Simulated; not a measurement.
Calculated with an electronic-structure code (gas phase, PBE0-D4/def2-TZVP geometries, no zero-point term in ΔE). CCSD(T)/CBS adds triple-zeta CCSD(T) − MP2 to the extrapolated MP2 energy (def2 sets, frozen cores). This one scheme is used for every species. Functionals use def2-TZVPP. One conformer a species, not always the lowest.

`BO[SiH](C)F` → `C[Si]F` + `BO`  (silylene formation by 1,1-elimination)

```tsv
species	PBE energy (Eh)
`BO[SiH](C)F`	-530.95841
`C[Si]F`	-429.03423
`BO`	-101.81923
```

(1) Work out ΔE.

Largest T1 diagnostic among the species: 0.014.

## Answers

(1) ΔE = (-429.03423) + (-101.81923) − (-530.95841) = 0.10495 Eh = +275.5 kJ/mol. CCSD(T)/CBS gives +305.3 kJ/mol.

The D4 term adds +12.5 kJ/mol with B3LYP and +6.9 kJ/mol with PBE0; it sums over pairs of atoms, weighted by their polarisabilities, and B3LYP, whose exchange is more repulsive, gets the larger term. From PBE to PBE0 (25 % exact exchange), in def2-TZVPP and without D4, ΔE moves by +21.5 kJ/mol.

B3LYP here is the variant with VWN-RPA as its local correlation; programs differ in this.

Wall-clock times of runs on species here (5 to 11 atoms): PBE0-D4/def2-TZVPP single point (3 runs), 0.65 to 2.4 s each; PBE0-D4/def2-TZVP vibrational analysis (2 runs), 13 to 31 s each. They ran on 2 to 4 threads of Arm Neoverse N1 or Arm Neoverse V2 (where recorded). Some hosts were shared, so the times are rough. The program was a development build.
